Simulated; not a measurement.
A geometry optimisation of C4H2Cl2Hf with PBE0-D4/def2-SVP

The starting geometry of this gas-phase singlet was optimised with GFN2-xTB.

| atom | x (Å) | y (Å) | z (Å) |
| --- | --- | --- | --- |
| C | 1.2011 | -3.0453 | 0.1928 |
| C | 0.7434 | -1.9951 | -0.1924 |
| C | -0.7245 | 1.3931 | 0.7342 |
| C | -1.0526 | 2.1662 | 1.6034 |
| Cl | -1.9439 | -0.4627 | -2.2391 |
| Cl | 1.4288 | 1.0093 | -2.2601 |
| Hf | -0.1100 | -0.0457 | -0.8524 |
| H | 1.6027 | -3.9672 | 0.5171 |
| H | -1.3401 | 2.8447 | 2.3609 |

Task: Predict what it relaxes into with PBE0-D4/def2-SVP.

Result: It keeps its bonds.

The energy falls by 0.17 eV over 8 steps:

| step | E − E(last) (eV) |
| --- | --- |
| 1 | 0.175 |
| 2 | 0.036 |
| 3 | 0.001 |
| 4 | 0.001 |
| 5 | 0.000 |
| 6 | 0.000 |
| 7 | 0.000 |
| 8 | 0.000 |

Final geometry (Å):

```json
{"atom": "C", "x (Å)": "1.1267", "y (Å)": "-2.8719", "z (Å)": "0.2735"}
{"atom": "C", "x (Å)": "0.6724", "y (Å)": "-1.8342", "z (Å)": "-0.1979"}
{"atom": "C", "x (Å)": "-0.6662", "y (Å)": "1.2604", "z (Å)": "0.6413"}
{"atom": "C", "x (Å)": "-0.9712", "y (Å)": "1.9772", "z (Å)": "1.5892"}
{"atom": "Cl", "x (Å)": "-2.0464", "y (Å)": "-0.5017", "z (Å)": "-2.2558"}
{"atom": "Cl", "x (Å)": "1.5296", "y (Å)": "1.0516", "z (Å)": "-2.2809"}
{"atom": "Hf", "x (Å)": "-0.1272", "y (Å)": "-0.0068", "z (Å)": "-1.0192"}
{"atom": "H", "x (Å)": "1.5252", "y (Å)": "-3.7821", "z (Å)": "0.6905"}
{"atom": "H", "x (Å)": "-1.2381", "y (Å)": "2.6046", "z (Å)": "2.4236"}
```

No frequencies were run, so the end isn't proven a minimum. Atoms past krypton carry core potentials, without spin–orbit terms. Run with an electronic-structure code, 35 s on 2 threads of Arm Neoverse V2, on a shared host.
